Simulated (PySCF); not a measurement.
C3H4BClO. Atoms are numbered in the order given.

```xyz
10

B     -0.1325    -0.1690     0.0000
C     -0.4114    -1.6718     0.0000
C     -0.6083    -2.8717     0.0000
H     -0.7851    -3.9325     0.0000
Cl     1.5569     0.3821     0.0000
O     -1.1535     0.6932     0.0000
C     -1.0758     2.0977     0.0000
H     -1.5922     2.4802    -0.8927
H     -1.5922     2.4802     0.8927
H     -0.0344     2.4513     0.0000
```

The structure is a stationary point at PBE0-D3(BJ)/def2-SVP. The structure was generated by enumeration, and PubChem lists no compound with its InChIKey, so it may never have been made. The values are those of a single conformer.

Calculation: PySCF with PBE/def2-TZVP.

ESP charges are fitted to the potential on shells at 1.4 to 2.0 van der Waals radii. Atomic charges (e):

```tsv
atom	Löwdin	IAO	ESP fit	meta-Löwdin	Mulliken
B1	-1.09	0.27	0.50	0.22	0.21
C2	-0.01	-0.14	-0.28	-0.11	0.03
C3	-0.04	-0.17	-0.23	-0.14	…
H4	0.13	0.21	0.27	0.18	0.17
Cl5	0.57	-0.09	-0.16	-0.10	…
O6	0.41	-0.32	-0.20	-0.29	…
C7	-0.31	-0.22	-0.35	-0.14	…
H8	0.12	0.16	0.17	0.13	0.14
H9	0.12	0.16	0.17	0.13	0.14
H10	0.11	0.15	0.12	0.12	0.12
```

### Question
What belongs in the gaps? (The exact figures need the calculation; the answer reports its results.)

### Answer

- C3, Mulliken: -0.27
- Cl5, Mulliken: -0.16
- O6, Mulliken: -0.17
- C7, Mulliken: -0.19

Computed Mayer and Wiberg (Löwdin basis) orders of the bonds:
```json
[
 {"bond": "B1–C2", "Mayer": "1.08", "Wiberg": "1.25"},
 {"bond": "C2–C3", "Mayer": "2.81", "Wiberg": "2.86"},
 {"bond": "C3–H4", "Mayer": "0.99", "Wiberg": "0.91"},
 {"bond": "B1–Cl5", "Mayer": "1.25", "Wiberg": "2.04"},
 {"bond": "B1–O6", "Mayer": "1.40", "Wiberg": "1.93"},
 {"bond": "O6–C7", "Mayer": "0.91", "Wiberg": "1.40"},
 {"bond": "C7–H8", "Mayer": "0.96", "Wiberg": "0.93"},
 {"bond": "C7–H9", "Mayer": "0.96", "Wiberg": "0.93"},
 {"bond": "C7–H10", "Mayer": "0.96", "Wiberg": "0.92"}
]
```
